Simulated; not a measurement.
Species: Pr36+. Configuration: [Ar] 3d3 4d2 (not the ground configuration). All-electron calculation, scalar-relativistic Kohn-Sham, PBEsol, spin-polarised, spherical densities, finite nucleus; open shells are filled with parallel spins first (spin-orbit coupling, left out, can overturn this in heavy ions); Fermi nuclear charge, rms radius 4.8919 fm. Program: a radial shooting solver on a logarithmic mesh with Libxc functionals.

Radial electron density D(r) = 4 pi r^2 rho(r):

r (bohr)  D(r) (e/bohr)  spin D(r)
0.002797          15.32   -0.00124
0.003556          21.59   -0.00173
0.004521          29.71   -0.00236
0.005747          39.64   -0.00312
0.007306          50.88   -0.00395
0.009213          61.87   -0.00469
0.01171           71.48   -0.00511
0.01489           77.05   -0.00444
0.01893           77.10  -0.000379
0.02406           72.67     0.0148
0.03059           68.45     0.0662
0.03858           70.65      0.217
0.04904           81.97      0.647
0.06234           95.28       1.71
0.07925           96.09       3.95
0.1007            78.16       7.76
0.1281            56.22       12.6
0.1628            50.53       16.0
0.2053            55.58       15.2
0.261             48.59       10.4
0.3318            27.83       6.60
0.4218            12.37       6.18
0.5363            6.110       5.27
0.6817            2.406       2.36
0.8597           0.4814      0.481
1.093           0.03315     0.0331
1.389         0.0006270   0.000627

D(r) has 3 maxima, at r = 0.0168, 0.0714, 0.212 bohr, and minima at 0.0324, 0.154 bohr, inside which lie 1.96, 11.06 electrons.

The calculation behind this took 0.14 s of wall time on one thread (processor not recorded).
